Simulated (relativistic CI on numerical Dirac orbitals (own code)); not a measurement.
# Electric-dipole transitions in Rn⁸⁵⁺

Computed by Dirac equation for one electron, model QED (radiative potential, 1s self-energy scaled to tabulated hydrogen-like ionisation energies) (own radial code, finite nucleus).

Configuration list: 1s, 2s, 2p, 3s, 3p, 3d, 4s, 4p, 4d, 4f, 5s, 5p, 5d, 5f, 5g, 6s, 6p, 6d. Levels of other configurations are missing.

```
λ vac (Å)            Lower            Upper   A (s⁻¹)  log gf  S velocity/length
   0.1424    1s 2S_1/2 [1]   2p 2P°_3/2 [4]  3.06e+16   -0.43               1.00
   0.1481    1s 2S_1/2 [1]   2p 2P°_1/2 [2]  3.58e+16   -0.63               1.00
   0.6385   2p 2P°_3/2 [4]   4d 2D_5/2 [15]  1.13e+15   -0.38               1.00
   0.7068   2p 2P°_1/2 [2]    3d 2D_3/2 [7]  3.47e+15    0.02               1.00
   0.7087    2s 2S_1/2 [3]   3p 2P°_3/2 [8]  9.87e+14   -0.53               1.00
   0.7511    2s 2S_1/2 [3]   3p 2P°_1/2 [5]  1.68e+15   -0.55               1.00
   0.8554   2p 2P°_3/2 [4]    3d 2D_5/2 [9]  3.47e+15    0.36               1.00
   1.6567    3d 2D_3/2 [7]  5f 2F°_5/2 [21]  2.52e+14   -0.21               1.00
   1.6572   3p 2P°_3/2 [8]   5d 2D_5/2 [22]  1.89e+14   -0.33               1.00
   1.7106    3d 2D_5/2 [9]  5f 2F°_7/2 [24]  2.49e+14   -0.06               1.00
   2.0460   3p 2P°_1/2 [5]   4d 2D_3/2 [12]  2.94e+14   -0.13               1.00
   2.3904    3d 2D_3/2 [7]  4f 2F°_5/2 [14]  7.38e+14    0.58               1.00
   2.3913   3p 2P°_3/2 [8]   4d 2D_5/2 [15]  3.80e+14    0.29               1.00
   2.4911    3d 2D_5/2 [9]  4f 2F°_7/2 [16]  7.50e+14    0.75               1.00
   3.8034    2s 2S_1/2 [3]   2p 2P°_3/2 [4]  3.78e+13   -0.48               1.00
   4.4880  4p 2P°_1/2 [10]   5d 2D_3/2 [19]  5.22e+13   -0.20               1.00
   5.1473   4d 2D_3/2 [12]  5f 2F°_5/2 [21]  1.34e+14    0.50               1.00
   5.1490  4p 2P°_3/2 [13]   5d 2D_5/2 [22]  7.83e+13    0.27               1.00
   5.3338  4f 2F°_5/2 [14]   5g 2G_7/2 [23]  2.29e+14    0.89               1.00
   5.3344   4d 2D_5/2 [15]  5f 2F°_7/2 [24]  1.41e+14    0.68               1.00
   5.4206  4f 2F°_7/2 [16]   5g 2G_9/2 [25]  2.32e+14    1.01               1.00
   9.4851  5p 2P°_3/2 [20]   6d 2D_5/2 [30]  2.31e+13    0.27               1.00
   12.591   3p 2P°_1/2 [5]    3d 2D_3/2 [7]  4.27e+12   -0.39               1.00
   12.753    3s 2S_1/2 [6]   3p 2P°_3/2 [8]  6.19e+12   -0.22               1.00
   30.163  4p 2P°_1/2 [10]   4d 2D_3/2 [12]  1.34e+12   -0.14               1.00
   30.547   4s 2S_1/2 [11]  4p 2P°_3/2 [13]  1.53e+12   -0.07               1.00
   59.544  5p 2P°_1/2 [17]   5d 2D_3/2 [19]  4.77e+11    0.01               1.00
   60.299   5s 2S_1/2 [18]  5p 2P°_3/2 [20]  5.05e+11    0.04               1.01
   103.81  6p 2P°_1/2 [26]   6d 2D_3/2 [28]  1.98e+11    0.11               1.00
   105.12   6s 2S_1/2 [27]  6p 2P°_3/2 [29]  2.02e+11    0.13               1.01
```

Terms are leading LS components. Brackets give the number of a level in order of energy, since labels repeat. The list gives strong lines, with weight on those to low levels. Levels whose partners in the same complex of configurations lie outside the list can be far off, and so can their lines. Rates are taken at the computed energies, electric ones in the length gauge. A velocity-to-length ratio far from 1 marks an uncertain rate.

(1) From the table, what is the radiative lifetime of 2p 2P°_3/2?

## Answers

(1) The listed rates from this level add up to about 3.07e+16 s⁻¹, 99 % of its decay; with all channels τ = 3.25e-17 s.

Time and hardware: a run of the calculation behind this needed 2 s of wall time on one thread (processor not recorded).
